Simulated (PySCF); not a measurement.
HFPbS, singlet, at a GFN2-xTB geometry (such geometries of metal compounds can be far from the true shape) (core potentials on Pb), atoms displaced at random by about 0.03 Å a coordinate.

Input for PySCF:
```python
from pyscf import gto, scf, dft

mol = gto.M(
    atom='''
Pb    0.192132   -0.170220    0.374571
F     0.286557   -1.723661   -1.015460
S    -0.919117    1.610559   -1.123171
H    -1.001927    2.507964   -0.225104
''',
    basis='def2-svp',
    ecp={'Pb': 'def2-svp'},
    charge=0,
    spin=0,
    verbose=4,
)

mf = dft.RKS(mol)
mf.xc = 'b3lyp'
mf.kernel()
g = mf.nuc_grad_method()
grad = g.kernel()
```

### Question
What does this run give for the HOMO energy, Mulliken (on the basis functions themselves) charges in atom order, dipole moment, total energy, number of basis functions?

### Answer

```
Item                                                                                               Result
------------------------------------------------------------------  -------------------------------------
HOMO energy                                                                                      -6.96 eV
Mulliken (on the basis functions themselves) charges in atom order  Pb1 0.70, F2 -0.46, S3 -0.27, H4 0.04
dipole moment                                                                                      4.60 D
total energy                                                                                 -691.4464 Eh
number of basis functions                                                                              63
```

### Question
Roughly what does it cost on one core?

### Answer
roughly 15 core-seconds.
